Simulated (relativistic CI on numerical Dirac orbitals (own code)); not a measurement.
## Slater and spin-orbit integrals, W IV

Method of calculation: Dirac-Coulomb-Breit CI, orbitals from a KLI potential per configuration, model QED, valence Slater integrals scaled by 0.85, P86 correlation energy added to each configuration (own radial code, finite nucleus).

Slater integrals F^k, G^k are unscaled and averaged over j, outside the closed core [Kr] 4d10 4f14 5s2; ζ comes from projecting the Hamiltonian with its Breit term on Σ l·s of the shell.

- 5p⁶5d³: F^2(5d,5d) = 59147, F^4(5d,5d) = 39136, ζ(5d) = 2430.9 cm⁻¹; <r>(5d) = 1.756, <r^2>(5d) = 3.559 (bohr units).
- 5p⁶5d²6s: F^2(5d,5d) = 59896, F^4(5d,5d) = 39662, ζ(5d) = 2652.4, G^2(5d,6s) = 23678 cm⁻¹; <r>(5d) = 1.733, <r^2>(5d) = 3.473, <r>(6s) = 2.589, <r^2>(6s) = 7.477 (bohr units).
- 5p⁶5d6s²: ζ(5d) = 2871.6 cm⁻¹; <r>(5d) = 1.702, <r^2>(5d) = 3.345 (bohr units).

(1) Give the Racah parameters of the d shell in 5p⁶5d³.

In this model ζ of a weakly bound d, f or g electron outside closed shells comes out too small, for d by up to a factor of two or three and at times with the wrong sign; that of an outer p electron is too small as well.

Correlation outside the listed configurations is missing or only estimated. Rates and lifetimes follow the computed energies, as ν³ (E1, M1) or ν⁵ (E2), and can be off by large factors. Over the whole run, shown here or not, 43 excited levels up to 116110 cm⁻¹ could be paired with measured ones (the extract of the measured tables used here holds 67 up to that energy). Computed and measured energies differ by 2896 cm⁻¹ on average and 24686 at most. Of these pairs 14 are doubtful; for the other 29 the mean difference is 2464 cm⁻¹ and the largest 6785. Even a pair in which no doubt was found can be wrongly paired or wrongly tabulated, most likely where its miss stands apart from the others of its configuration. Levels without a partner can miss by more.

The 5 pairs that miss most, in cm⁻¹ above the ground level. Purity is the weight of the leading LS term in the computed level. A pair is called doubtful where the pairing or the tabulated value may be wrong.

| Level | Measured | Computed | Miss | Purity (%) | Paired by | Pairing |
| --- | --- | --- | --- | --- | --- | --- |
| 5p⁶5d³ ²D3/2 | 18519 | 43205 | +24686 | 98 | term and order | doubtful: the name repeats in the configuration |
| 5p⁶5d²6s ²P1/2 | 59628 | 63877 | +4249 | 89 | term | no doubt found |
| 5p⁶5d6s² ²D3/2 | 87172 | 93957 | +6785 | 94 | term | no doubt found |
| 5p⁶5d6s² ²D5/2 | 94725 | 100943 | +6218 | 95 | term | no doubt found |
| 5p⁶5d²6p ²G°7/2 | 108872 | 113464 | +4592 | 56 | term and parent | doubtful: the computed level holds only 56 % of that term |

Measured levels: as listed in J. Phys. B 45, 035001 (2012).

Average energies of the first 10 of the 16 configurations of the run, taken without configuration mixing and counted from the average of 5p⁶5d³. Mixing can move them by several eV, and the other configurations can lie among them:

```json
{"Configuration": "5p⁶5d³", "Parity": "even", "States": "120", "Average above that of 5p⁶5d³ (eV)": "0.0"}
{"Configuration": "5p⁶5d²6s", "Parity": "even", "States": "90", "Average above that of 5p⁶5d³ (eV)": "4.2"}
{"Configuration": "5p⁶5d6s²", "Parity": "even", "States": "10", "Average above that of 5p⁶5d³ (eV)": "10.0"}
{"Configuration": "5p⁶5d²6p", "Parity": "odd", "States": "270", "Average above that of 5p⁶5d³ (eV)": "11.6"}
{"Configuration": "5p⁶5d²5f", "Parity": "odd", "States": "630", "Average above that of 5p⁶5d³ (eV)": "22.7"}
{"Configuration": "5p⁶5d6s6p", "Parity": "odd", "States": "120", "Average above that of 5p⁶5d³ (eV)": "16.9"}
{"Configuration": "5p⁶5d²5g", "Parity": "even", "States": "810", "Average above that of 5p⁶5d³ (eV)": "28.5"}
{"Configuration": "5p⁶5d²6d", "Parity": "even", "States": "450", "Average above that of 5p⁶5d³ (eV)": "20.4"}
{"Configuration": "5p⁶5d²7s", "Parity": "even", "States": "90", "Average above that of 5p⁶5d³ (eV)": "20.4"}
{"Configuration": "5p⁶5d5f²", "Parity": "even", "States": "910", "Average above that of 5p⁶5d³ (eV)": "49.2"}
```

## Answers

(1) B = F²/49 − 5F⁴/441 = 763 cm⁻¹ and C = 35F⁴/441 = 3106 cm⁻¹; values fitted to spectra at such low charge are typically 15 to 30 % smaller.

Run time: the calculation behind this took 2.2 s on one thread (processor not recorded).
